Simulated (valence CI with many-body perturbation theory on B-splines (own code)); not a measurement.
## Forbidden lines of Ra XVI

Method: relativistic CI+MBPT: five valence electrons over a frozen Dirac-Fock core [Xe] 4f14, a basis of 7 s, 7 p, 8 d, 6 f, 4 g, 1 h functions for each j, with the one-electron correlation potential Σ1, the two-electron term Σ2, the three-electron term Σ3, Breit, model QED; selected CI, second order for the rest, scaled by the run's own slope (own B-spline code, finite nucleus).

No measured spectrum was set against this ion. As an estimate, terms of the open shell hold to 2 to 4 % of their energy, and close levels can change places. Among the levels kept, up to 830 cm⁻¹ of a level comes from second order outside the variational space, and about a tenth of that is noise between levels of different J, which matters for small intervals. Excitations out of the core, of the other parity, are not computed and may begin above about 64.8 eV (a cautious bound); beyond it only levels of the ground parity were kept, without lifetimes.

Lines 51 to 100 of 120 in falling wavelength, among levels below 522680 cm⁻¹, chosen from the decays that carry over 1 % of a level's rate. Wavelengths and rates use the calculated energies, so an error of 2000 cm⁻¹ moves a line at 182.9 nm by 3.7 % and its rate by three times that or more. Electric multipoles are in the length gauge, E1 and E2 with the static RPA response of the core. Weak lines are less certain than strong ones. Lines between different terms over intervals too small for the method are left out, as are lines whose strength nearly cancels. Where a level lies close to another of its J and parity, the split of strength between their lines is uncertain.

Levels are named by their leading jj configuration (3d3/2^4 stands for four electrons in 3d with j = 3/2), which in mixed levels can hold well under half, so a name can repeat and another be missing. Letters in brackets count levels of one name in rising energy.

| λ vac (nm) | Upper | Lower | Type | A (s⁻¹) | Branch % |
| --- | --- | --- | --- | --- | --- |
| 182.9 | (5d3/2^2 5d5/2^3) J=13/2 | (5d3/2^3 5d5/2^2) J=11/2 | M1 | 4.11e+02 | 98.6 |
| 181.0 | (5d3/2^3 5d5/2^2) J=7/2 [a] | (5d3/2^4 5d5/2) J=5/2 | M1 | 1.07e+03 | 92.8 |
| 179.5 | (5d3/2^2 5d5/2^3) J=5/2 [a] | (5d3/2^3 5d5/2^2) J=5/2 [a] | M1 | 4.87e+03 | 87.0 |
| 177.7 | (5d3/2^2 5d5/2^3) J=3/2 [c] | (5d3/2^2 5d5/2^3) J=5/2 [b] | M1 | 3.75e+02 | 8.7 |
| 175.4 | (5d3/2^2 5d5/2^3) J=3/2 [a] | (5d3/2^3 5d5/2^2) J=3/2 [a] | M1 | 2.72e+03 | 43.4 |
| 175.2 | (5d3/2^3 5d5/2^2) J=3/2 [a] | (5d3/2^4 5d5/2) J=5/2 | M1 | 3.22e+03 | 99.7 |
| 172.1 | (5d3/2^3 5d5/2^2) J=3/2 [b] | (5d3/2^3 5d5/2^2) J=5/2 [a] | M1 | 1.43e+02 | 19.2 |
| 171.3 | (5d3/2^2 5d5/2^3) J=3/2 [c] | (5d3/2^2 5d5/2^3) J=3/2 [a] | M1 | 1.17e+03 | 27.1 |
| 169.2 | (5d3/2^2 5d5/2^3) J=5/2 [b] | (5d3/2^3 5d5/2^2) J=3/2 [a] | M1 | 4.46e+02 | 13.9 |
| 168.5 | (5d3/2^2 5d5/2^3) J=5/2 [d] | (5d3/2^2 5d5/2^3) J=5/2 [b] | M1 | 6.68e+02 | 14.5 |
| 166.9 | (5d3/2 5d5/2^4) J=11/2 | (5d3/2^2 5d5/2^3) J=13/2 | M1 | 8.21e+02 | 13.3 |
| 164.2 | (5d3/2^2 5d5/2^3) J=7/2 [b] | (5d3/2^3 5d5/2^2) J=5/2 [b] | M1 | 5.00e+01 | 4.3 |
| 164.2 | (5d3/2^2 5d5/2^3) J=5/2 [b] | (5d3/2^3 5d5/2^2) J=7/2 [a] | M1 | 8.87e+02 | 27.6 |
| 162.6 | (5d3/2^2 5d5/2^3) J=9/2 [b] | (5d3/2^3 5d5/2^2) J=9/2 | M1 | 2.51e+03 | 55.2 |
| 162.0 | (5d3/2 5d5/2^4) J=7/2 [a] | (5d3/2^2 5d5/2^3) J=9/2 [a] | M1 | 2.49e+03 | 34.6 |
| 160.2 | (5d3/2^2 5d5/2^3) J=3/2 [c] | (5d3/2^2 5d5/2^3) J=1/2 [a] | M1 | 1.12e+03 | 25.9 |
| 159.8 | (5d3/2^2 5d5/2^3) J=5/2 [c] | (5d3/2^3 5d5/2^2) J=5/2 [b] | M1 | 4.70e+01 | 1.1 |
| 158.0 | (5d3/2^2 5d5/2^3) J=3/2 [b] | (5d3/2^3 5d5/2^2) J=1/2 | M1 | 3.52e+02 | 19.1 |
| 157.0 | (5d3/2^2 5d5/2^3) J=7/2 [b] | (5d3/2^3 5d5/2^2) J=9/2 | M1 | 6.32e+02 | 54.3 |
| 156.1 | (5d3/2^2 5d5/2^3) J=7/2 [c] | (5d3/2^3 5d5/2^2) J=7/2 [b] | M1 | 9.72e+02 | 36.1 |
| 156.1 | (5d3/2 5d5/2^4) J=5/2 [a] | (5d3/2^2 5d5/2^3) J=5/2 [a] | M1 | 6.71e+03 | 63.7 |
| 155.2 | (5d3/2^3 5d5/2^2) J=9/2 | (5d3/2^4 5d5/2) J=5/2 | E2 | 1.15e+00 | 8.8 |
| 152.9 | (5d3/2^2 5d5/2^3) J=7/2 [a] | (5d3/2^3 5d5/2^2) J=5/2 [a] | M1 | 5.60e+02 | 20.7 |
| 150.6 | (5d3/2^2 5d5/2^3) J=3/2 [b] | (5d3/2^3 5d5/2^2) J=5/2 [b] | M1 | 4.90e+02 | 26.6 |
| 150.5 | (5d3/2 5d5/2^4) J=11/2 | (5d3/2^2 5d5/2^3) J=9/2 [a] | M1 | 1.07e+03 | 17.3 |
| 150.3 | (5d3/2^2 5d5/2^3) J=9/2 [b] | (5d3/2^3 5d5/2^2) J=11/2 | M1 | 8.45e+02 | 18.6 |
| 148.7 | (5d3/2^3 5d5/2^2) J=5/2 [b] | (5d3/2^4 5d5/2) J=5/2 | M1 | 1.77e+01 | 3.5 |
| 148.7 | (5d3/2^3 5d5/2^2) J=5/2 [b] | (5d3/2^4 5d5/2) J=5/2 | E2 | 7.75e+00 | 1.5 |
| 148.6 | (5d3/2 5d5/2^4) J=7/2 [a] | (5d3/2^2 5d5/2^3) J=7/2 [a] | M1 | 2.19e+03 | 30.4 |
| 144.9 | (5d3/2 5d5/2^4) J=11/2 | (5d3/2^2 5d5/2^3) J=11/2 | M1 | 3.72e+03 | 60.0 |
| 144.9 | (5d3/2^2 5d5/2^3) J=1/2 [b] | (5d3/2^3 5d5/2^2) J=1/2 | M1 | 1.27e+03 | 32.6 |
| 142.1 | (5d3/2^3 5d5/2^2) J=1/2 | (5d3/2^4 5d5/2) J=5/2 | E2 | 2.64e+00 | 3.5 |
| 141.5 | (5d3/2^2 5d5/2^3) J=9/2 [b] | (5d3/2^3 5d5/2^2) J=7/2 [a] | M1 | 8.16e+02 | 17.9 |
| 137.4 | (5d3/2^2 5d5/2^3) J=5/2 [c] | (5d3/2^3 5d5/2^2) J=3/2 [a] | M1 | 6.79e+02 | 15.8 |
| 137.2 | (5d3/2^2 5d5/2^3) J=7/2 [b] | (5d3/2^3 5d5/2^2) J=7/2 [a] | M1 | 4.00e+01 | 3.4 |
| 136.8 | (5d3/2^2 5d5/2^3) J=7/2 [c] | (5d3/2^3 5d5/2^2) J=5/2 [b] | M1 | 5.10e+02 | 19.0 |
| 134.1 | (5d3/2^2 5d5/2^3) J=5/2 [c] | (5d3/2^3 5d5/2^2) J=7/2 [a] | M1 | 1.84e+03 | 43.0 |
| 132.4 | (5d3/2^2 5d5/2^3) J=9/2 [c] | (5d3/2^3 5d5/2^2) J=7/2 [b] | M1 | 1.02e+03 | 62.5 |
| 131.8 | (5d3/2^2 5d5/2^3) J=7/2 [c] | (5d3/2^3 5d5/2^2) J=9/2 | M1 | 1.07e+03 | 39.8 |
| 131.1 | (5d3/2^3 5d5/2^2) J=7/2 [b] | (5d3/2^4 5d5/2) J=5/2 | M1 | 9.30e+01 | 72.6 |
| 130.6 | (5d3/2^2 5d5/2^3) J=3/2 [b] | (5d3/2^3 5d5/2^2) J=3/2 [a] | M1 | 6.77e+02 | 36.8 |
| 129.9 | (5d3/2 5d5/2^4) J=7/2 [a] | (5d3/2^2 5d5/2^3) J=5/2 [a] | M1 | 2.85e+02 | 4.0 |
| 129.1 | (5d3/2^2 5d5/2^3) J=3/2 [a] | (5d3/2^3 5d5/2^2) J=5/2 [a] | M1 | 2.18e+03 | 34.8 |
| 128.6 | (5d3/2^2 5d5/2^3) J=3/2 [c] | (5d3/2^3 5d5/2^2) J=3/2 [b] | M1 | 3.03e+02 | 7.0 |
| 124.8 | (5d3/2^2 5d5/2^3) J=3/2 [c] | (5d3/2^2 5d5/2^3) J=5/2 [a] | M1 | 4.62e+02 | 10.7 |
| 123.8 | (5d3/2^2 5d5/2^3) J=5/2 [d] | (5d3/2^3 5d5/2^2) J=3/2 [b] | M1 | 9.11e+02 | 19.9 |
| 121.5 | (5d3/2^2 5d5/2^3) J=1/2 [b] | (5d3/2^3 5d5/2^2) J=3/2 [a] | M1 | 2.43e+03 | 62.4 |
| 120.2 | (5d3/2^2 5d5/2^3) J=5/2 [d] | (5d3/2^2 5d5/2^3) J=5/2 [a] | M1 | 6.46e+02 | 14.1 |
| 112.2 | (5d3/2 5d5/2^4) J=5/2 [a] | (5d3/2^3 5d5/2^2) J=5/2 [b] | M1 | 8.66e+02 | 8.2 |
| 109.2 | (5d3/2^2 5d5/2^3) J=7/2 [b] | (5d3/2^3 5d5/2^2) J=5/2 [a] | M1 | 1.79e+01 | 1.5 |

Cost: the run behind this took 26 min (wall time) on one thread of Intel Xeon at 2.3 GHz. The host was shared, so the time is rough.
